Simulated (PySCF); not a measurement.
Correlation energy of Ar²⁺ (argon, charge +2)

[Ne] 3s1 3p5, high-spin 3P determinant (an excited configuration). Calculation: PySCF 2.14, in def2-QZVPPD (10s7p5d2f1g, 79 functions); no relativity, point nucleus. Frozen: [Ne]; 6 electrons correlated.

```csv
level,correlation energy (mhartree)
CCSD,-267.28
(T),-20.25
CCSD(T),-287.53
```

Diagnostics: T1 = 0.013, D1 = 0.0255, largest double amplitude 0.179.

Is a single reference adequate?

Not fully. A double-excitation amplitude exceeds 0.15, a sign of near-degeneracy.
